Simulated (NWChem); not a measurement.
System: GaH2OF3; SMILES of its parts O.[F][Ga]([F])[F]

```xyz
7

Ga    -0.1425    -0.1702     0.0000
F     -0.7946     0.4613     1.4994
F      0.5482    -1.7665     0.0000
F     -0.7946     0.4613    -1.4994
O      1.4012     1.1739     0.0000
H      1.2882     1.7399    -0.7792
H      1.2882     1.7399     0.7792
```
Atoms are numbered in this order, from 1.

All runs: NWChem. Pople sets run with spherical d functions. The geometry was optimised at PBE0/def2-SVP. Vertical excitations in the gas phase; the lowest state need not have the same character in each row.

For level BHandHLYP/6-31G*, full TDDFT:

```
Quantity                                  Value
----------------------------------------  -----
lowest excitation, singlet (eV)            8.78
lowest state with f > 0.02, singlet (eV)   9.10
orbital gap (eV)                          12.29
```

**Question.** Estimate the same quantities for level LDA (Slater exchange, VWN5)/6-31G*, full TDDFT.

**Answer.** 
- lowest excitation, singlet (eV): 6.37
- lowest state with f > 0.02, singlet (eV): 6.70
- orbital gap (eV): 6.25
